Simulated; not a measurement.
Reactions of `CB[SiH2][SiH2][AlH2]`.

Program: an electronic-structure code. Geometries: PBE0-D4/def2-TZVP. ΔE: electronic, gas phase. CCSD(T)/CBS adds triple-zeta CCSD(T) − MP2 to the extrapolated MP2 energy (def2 sets, frozen cores). This one scheme is used for every species. For Se outer-core shells are correlated without core-valence functions, which leaves a few kJ/mol of doubt a bond. Scalar relativity is left out up to krypton. One conformer a species, not always the lowest.

Q: Order these by ΔE at CCSD(T)/CBS, lowest first. (Best estimate.)
A. `CB[SiH2][SiH2][AlH2]` + `NC=[Se]` → `CBNC=[Se]` + `[AlH2][SiH2][SiH3]`
B. `CB[SiH2][SiH2][AlH2]` + `CC` → `CB[SiH2]CC` + `[AlH2][SiH3]`
C. `CB[SiH2][SiH2][AlH2]` + HCl → `CB[SiH2]Cl` + `[AlH2][SiH3]`
D. `CB[SiH2][SiH2][AlH2]` + `CSCN` → `CB[SiH2]SC` + `NC[SiH2][AlH2]`

A: A (-130.4 kJ/mol), C (-69.5 kJ/mol), D (-44.5 kJ/mol), B (+36.9 kJ/mol).

Largest T1 diagnostic: 0.017, for `CBNC=[Se]`.

Wall times of runs on species here: PBE0-D4/def2-TZVP vibrational analysis (10 runs), 1.5 s to 7.5 min each. They ran on 2 to 4 threads of various Arm Neoverse and Intel Xeon processors (where recorded). Some shared hosts; development build.
